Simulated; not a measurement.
Several starts with the same atoms were relaxed. GeCl2(OH)2. Multiplicity 1 throughout.

Level of theory: PBE0/def2-TZVP, restricted.

|  | start | first stationary point | final structure | point group | ΔE (kcal/mol) |
|---|---|---|---|---|---|
| A | square pyramidal with the centre at the apex | minimum | same bonds, tetrahedral; against F: another conformation, H–O–Ge–O torsions 69° against 153° | C2 | 0.6 |
| B | square planar, trans Cl/O, Cl/O | minimum | same bonds, tetrahedral | C2 | 0.0 |
| C | tetrahedral | first-order saddle (C2v; tetrahedral; against the end: another conformation, Cl–Ge–O–H torsions 60° against 32/87°) | same bonds, tetrahedral | C2 | 0.0 |
| D | seesaw, trans Cl/Cl | minimum | same bonds, tetrahedral | C2 | 0.0 |
| E | trigonal monopyramidal, O at the apex | first-order saddle (Cs; tetrahedral; against the end: another conformation, Cl–Ge–O–H torsions 60/121° against 39/81/85/156°) | same bonds, tetrahedral; against F: another conformation, H–O–Ge–O torsions 35/161° against 153° | C1 | 0.2 |
| F | square planar, trans Cl/O, Cl/O | minimum | same bonds, tetrahedral | C2 | 0.0 |
| G | square pyramidal with the centre at the apex | minimum | same bonds, tetrahedral; against F: another conformation, H–O–Ge–O torsions 69° against 153° | C2 | 0.6 |

A symmetric start tends to keep its symmetry and may stop on a saddle point; such points were followed down their imaginary modes. ΔE is the electronic energy of the final structure above the lowest one found. Bonds are judged by distance (1.2 times the sum of covalent radii, 1.32 for bridging hydrogen, 1.5 where pieces are held stiffly; atoms across a flat four-ring of two O, N, S or halogen bridges, and doubly bridged s-block atoms, are not joined). A few starts can't show that the lowest structure is among them.
